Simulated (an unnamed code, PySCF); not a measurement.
This unnamed-code input computes a PBE0/def2-TZVPD energy of ammonia borane, H₃BNH₃, in a triplet state (its ground state is a closed-shell singlet):

Unnamed-code input:
```yaml
crystal:
  periodic: [false, false, false]
  atoms:
    - {symbol: B, position_ang: [-0.81529244, 0.05062749, 0.12459122]}
    - {symbol: N, position_ang: [0.70866285, -0.07591415, -0.00727392]}
    - {symbol: H, position_ang: [-1.43644041, -0.13852978, -0.96916970]}
    - {symbol: H, position_ang: [-1.31670471, 0.94637580, -0.62650059]}
    - {symbol: H, position_ang: [-1.41064413, -0.19461223, 1.10905927]}
    - {symbol: H, position_ang: [1.02090447, -1.06805327, 0.19048835]}
    - {symbol: H, position_ang: [1.19861233, 0.54212873, 0.69906683]}
    - {symbol: H, position_ang: [1.06009472, 0.19095240, -0.97498284]}
basis:
  gaussian:
    orbitals: def2-TZVPD
hamiltonian:
  xc: {name: PBE0}
magnetization: {spin_polarized: true, initial_magnetization: 2}
output: {forces: true}
```

Question: Write the same calculation for PySCF and say what it gives.

Answer: 
```python
from pyscf import gto, scf, dft

mol = gto.M(
    atom='''
    B    -0.81529244    0.05062749    0.12459122
    N     0.70866285   -0.07591415   -0.00727392
    H    -1.43644041   -0.13852978   -0.96916970
    H    -1.31670471    0.94637580   -0.62650059
    H    -1.41064413   -0.19461223    1.10905927
    H     1.02090447   -1.06805327    0.19048835
    H     1.19861233    0.54212873    0.69906683
    H     1.06009472    0.19095240   -0.97498284
    ''',
    basis='def2-tzvpd',
    charge=0,
    spin=2,
    verbose=4,
)

mf = dft.UKS(mol, xc='pbe0').density_fit(auxbasis='def2-universal-jkfit')
mf.grids.level = 3
mf.conv_tol = 1e-9
mf.max_cycle = 100
mf.max_memory = 1500
mf.kernel()
if not mf.converged:
    mf = mf.newton()
    mf.kernel(mf.make_rdm1())
for _ in range(2):
    mo, _, stable, _ = mf.stability(return_status=True)
    if stable:
        break
    mf.kernel(mf.make_rdm1(mo, mf.mo_occ))
mf.analyze()
```
It gives -82.95196 Eh, and the unnamed code -82.95183 Eh, a difference of about 0.1 mEh, from the treatment of integrals and grids.
